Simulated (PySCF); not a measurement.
Intended: C3H7O (SMILES C[CH]CO), doublet, geometry from GFN2-xTB, CCSD/3-21G (PySCF).

The PySCF input:
```python
from pyscf import gto, scf, cc

mol = gto.M(
    atom='''
C    -1.89223601   -0.24806103    0.13597528
C    -0.54241439    0.34178157    0.24412449
C     0.62947001   -0.25810594   -0.42893963
O     1.86541480    0.25467953    0.01563737
H    -1.87665693   -0.55747922    0.03314378
H    -2.41001552   -0.21770240    1.09700624
H    -2.51798949    0.31056854   -0.57048766
H    -0.42574496    1.31068765    0.69919261
H     0.60646553   -1.35835618   -0.31618966
H     0.62082017   -0.05639144   -1.51388513
H     1.87453379    0.23952489    0.97910034
''',
    basis='3-21g',
    charge=0,
    spin=1,
    verbose=4,
)

mf = scf.UHF(mol)
mf.kernel()

mycc = cc.CCSD(mf)
mycc.kernel()
print('E(CCSD) = %.10f' % mycc.e_tot)
```

The log (banner, timings and long lists left out):

```
PySCF version 2.14.0

[INPUT] verbose = 4
[INPUT] num. atoms = 11
[INPUT] num. electrons = 33
[INPUT] charge = 0
[INPUT] spin (= nelec alpha-beta = 2S) = 1
[INPUT] symmetry False subgroup None
[INPUT] Mole.unit = angstrom
[INPUT] Symbol           X                Y                Z      unit          X                Y                Z       unit  Magmom
[...]
nuclear repulsion = 130.0282424102
number of shells = 34
number of NR pGTOs = 81
number of NR cGTOs = 50
basis = 3-21g
ecp = {}

******** <class 'pyscf.scf.uhf.UHF'> ********
method = UHF
initial guess = minao
damping factor = 0
level_shift factor = 0
DIIS = <class 'pyscf.scf.diis.CDIIS'>
diis_start_cycle = 1
diis_space = 8
diis_damp = 0
SCF conv_tol = 1e-09
SCF conv_tol_grad = None
SCF max_cycles = 50
direct_scf = True
direct_scf_tol = 1e-13
number electrons alpha = 17  beta = 16
Set gradient conv threshold to 3.16228e-05
init E= -190.398805005043

cycle= 1 E= -188.350795645685  delta_E= 2.05  |g|= 0.439  |ddm|= 2.61
cycle= 2 E= -188.439783054702  delta_E= -0.089  |g|= 0.207  |ddm|= 0.716
cycle= 3 E= -188.457502984946  delta_E= -0.0177  |g|= 0.0443  |ddm|= 0.246
cycle= 4 E= -188.459538177491  delta_E= -0.00204  |g|= 0.0154  |ddm|= 0.102
cycle= 5 E= -188.459793108017  delta_E= -0.000255  |g|= 0.00776  |ddm|= 0.032
cycle= 6 E= -188.459891344806  delta_E= -9.82e-05  |g|= 0.00294  |ddm|= 0.025
cycle= 7 E= -188.459909220303  delta_E= -1.79e-05  |g|= 0.000754  |ddm|= 0.0135
cycle= 8 E= -188.45991040773  delta_E= -1.19e-06  |g|= 0.000276  |ddm|= 0.0032
cycle= 9 E= -188.459910559089  delta_E= -1.51e-07  |g|= 0.000128  |ddm|= 0.000968
cycle= 10 E= -188.459910592104  delta_E= -3.3e-08  |g|= 5.51e-05  |ddm|= 0.000483
cycle= 11 E= -188.459910598597  delta_E= -6.49e-09  |g|= 1.45e-05  |ddm|= 0.000262
cycle= 12 E= -188.459910599012  delta_E= -4.14e-10  |g|= 5.43e-06  |ddm|= 7.4e-05
Extra cycle  E= -188.459910599047  delta_E= -3.51e-11  |g|= 3.27e-06  |ddm|= 1.16e-05
converged SCF energy = -188.459910599047  <S^2> = 0.76488352  2S+1 = 2.0148286

******** <class 'pyscf.cc.uccsd.UCCSD'> ********
CC2 = 0
CCSD nocc = (np.int64(17), np.int64(16)), nmo = (50, 50)
max_cycle = 50
direct = 0
conv_tol = 1e-07
conv_tol_normt = 1e-06
diis_space = 6
diis_start_cycle = 0
diis_start_energy_diff = 1e+09
Init t2, MP2 energy = -0.367789434949488
Init E_corr(UCCSD) = -0.367789434958306
cycle = 1  E_corr(UCCSD) = -0.391250611896274  dE = -0.0234611769  norm(t1,t2) = 0.0733244
cycle = 2  E_corr(UCCSD) = -0.402299986331731  dE = -0.0110493744  norm(t1,t2) = 0.0259945
cycle = 3  E_corr(UCCSD) = -0.407105938431727  dE = -0.0048059521  norm(t1,t2) = 0.0127351
cycle = 4  E_corr(UCCSD) = -0.408062218067652  dE = -0.000956279636  norm(t1,t2) = 0.0040667
cycle = 5  E_corr(UCCSD) = -0.407962988359718  dE = 9.92297079e-05  norm(t1,t2) = 0.00191987
cycle = 6  E_corr(UCCSD) = -0.407945006137856  dE = 1.79822219e-05  norm(t1,t2) = 0.000593347
cycle = 7  E_corr(UCCSD) = -0.407962032760201  dE = -1.70266223e-05  norm(t1,t2) = 0.000272764
cycle = 8  E_corr(UCCSD) = -0.40796500306456  dE = -2.97030436e-06  norm(t1,t2) = 0.000103362
cycle = 9  E_corr(UCCSD) = -0.407963143254905  dE = 1.85980966e-06  norm(t1,t2) = 5.20254e-05
cycle = 10  E_corr(UCCSD) = -0.407963116776236  dE = 2.64786686e-08  norm(t1,t2) = 2.5303e-05
cycle = 11  E_corr(UCCSD) = -0.407962913416093  dE = 2.03360144e-07  norm(t1,t2) = 9.97643e-06
cycle = 12  E_corr(UCCSD) = -0.407962734271966  dE = 1.79144127e-07  norm(t1,t2) = 4.75513e-06
cycle = 13  E_corr(UCCSD) = -0.407962614893023  dE = 1.19378943e-07  norm(t1,t2) = 2.16744e-06
cycle = 14  E_corr(UCCSD) = -0.407962577197847  dE = 3.76951754e-08  norm(t1,t2) = 9.08001e-07
UCCSD converged
E(UCCSD) = -188.8678731762446  E_corr = -0.4079625771978472
E(CCSD) = -188.8678731762
```

**Question.** Find the mistake and give the fix.

**Answer.** Atom 5 was placed far too close to atom 1. The run ends without an error, but with the wrong result: -188.86787 Eh against -191.82724 Eh for the correct input (2.96 Eh). Signs: nuclear repulsion 130.03 Eh in place of 122.35 Eh. Mend: move it back to a bonding distance.
```diff
     atom='''
-C    -1.89223601   -0.24806103    0.13597528
-C    -0.54241439    0.34178157    0.24412449
-C     0.62947001   -0.25810594   -0.42893963
-O     1.86541480    0.25467953    0.01563737
-H    -1.87665693   -0.55747922    0.03314378
-H    -2.41001552   -0.21770240    1.09700624
-H    -2.51798949    0.31056854   -0.57048766
-H    -0.42574496    1.31068765    0.69919261
-H     0.60646553   -1.35835618   -0.31618966
-H     0.62082017   -0.05639144   -1.51388513
-H     1.87453379    0.23952489    0.97910034
+C    -1.892236   -0.248061    0.135975
+C    -0.542414    0.341782    0.244124
+C     0.629470   -0.258106   -0.428940
+O     1.865415    0.254680    0.015637
+H    -1.840306   -1.279455   -0.206796
+H    -2.410016   -0.217702    1.097006
+H    -2.517989    0.310569   -0.570488
+H    -0.425745    1.310688    0.699193
+H     0.606466   -1.358356   -0.316190
+H     0.620820   -0.056391   -1.513885
+H     1.874534    0.239525    0.979100
 ''',
```
